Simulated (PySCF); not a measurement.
## Löwdin shares of the frontier orbitals

Species: C₃H₁₀BN.
Atom-mapped SMILES: `[BH2:1][NH:2][CH:3]([CH3:4])[CH3:5]` (hydrogens: H6, H7 on B1; H8 on N2; H9 on C3; H10, H11, H12 on C4; H13, H14, H15 on C5)

Structure used (PBE0-D3(BJ)/def2-SVP), in Å, numbered top down from 1:
```
atom  x, y, z in Å
B1     2.2703   -0.2366   -0.2358
N2     0.9221   -0.2036   -0.5609
C3    -0.1972    0.0833    0.3193
C4    -0.9309    1.3427   -0.1275
C5    -1.1352   -1.1139    0.4154
H6     2.6054   -0.0067    0.9055
H7     3.0763   -0.4946   -1.1005
H8     0.6387   -0.3963   -1.5175
H9     0.2402    0.2674    1.3140
H10   -1.7620    1.5796    0.5538
H11   -1.3543    1.2119   -1.1377
H12   -0.2475    2.2039   -0.1555
H13   -1.5742   -1.3480   -0.5691
H14   -1.9651   -0.9114    1.1092
H15   -0.5970   -2.0059    0.7679
```

The calculation used TDDFT CAM-B3LYP/def2-SVPD, vertical, gas phase, core orbitals frozen in the response in PySCF 2.14.0, density-fitted response routines.

Kohn–Sham orbitals with the atoms that hold most of them (Löwdin shares over 4%, at most four atoms; ? is withheld):

```
orbital  ε (eV)                             atoms
 HOMO-3  -11.52  C4 25%, C5 25%, H15 13%, H12 13%
 HOMO-2  -11.05    C3 27%, H9 16%, C5 13%, C4 13%
 HOMO-1  -10.24     B1 39%, H7 22%, H6 20%, N2 8%
   HOMO   -9.27                                 ?
   LUMO       ?                                 ?
 LUMO+1    1.35    B1 47%, N2 19%, H6 13%, H7 12%
 LUMO+2    1.92     B1 41%, H14 8%, H10 8%, C5 8%
```

Problem. Which atoms hold the LUMO, and with what shares?

Solution. B1 (bonded to N and 2 H) 28%; C5 (bonded to C and 3 H) 13%; C4 (bonded to C and 3 H) 13%; H8 (bonded to N) 8%. By element: boron 28%, carbon 26% or more, hydrogen 8% or more.

Problem. Give the leading atoms of the HOMO.

Solution. N2 (bonded to B, C and H) 52%; B1 (bonded to N and 2 H) 15%; C3 (bonded to 2 C, N and H) 9%; C4 (bonded to C and 3 H) 7%. By element: nitrogen 52%, carbon 17% or more, boron 15%.

Problem. What is the LUMO energy, and the HOMO–LUMO gap?

Solution. ε(LUMO) = 1.15 eV; the gap is 10.43 eV (0.3832 hartree).

Problem. How does S1 compare with the orbital gap of 10.43 eV?

Solution. S1 is at 7.23 eV (f = 0.0001), 3.20 eV below the gap, made of HOMO-1→LUMO+1 (95%). Its leading pair isn't HOMO and LUMO; the energies of that pair differ by 11.59 eV. 

Problem. Give energy, strength and leading configuration of S1, S2, S3 and S6, and follow the Löwdin shares of the leading atoms from the occupied to the empty orbital.

Solution. 
- S1 (7.23 eV, f 0.0001), HOMO-1→LUMO+1 (95%): B1 39% → 47%, H7 22% → 12%, N2 8% → 19%
- S2 (7.37 eV, f 0.032), HOMO→LUMO (82%): N2 52% → at most 9%, B1 15% → 28%, C5 at most 8% → 13%
- S3 (7.59 eV, f 0.299), HOMO→LUMO+1 (96%): N2 52% → 19%, B1 15% → 47%
- S6 (8.64 eV, f 0.040), HOMO-1→LUMO (79%): B1 39% → 28%, H7 22% → at most 9%, C5 at most 9% → 13%

Hardware: an Arm Neoverse V2 with one thread, no GPU, shared host with 96 logical CPUs at a one-minute load of 72. Cost: 91 s of wall time (grids of density and orbitals included), 0.98 GiB resident at most.

One conformer stands for the species.


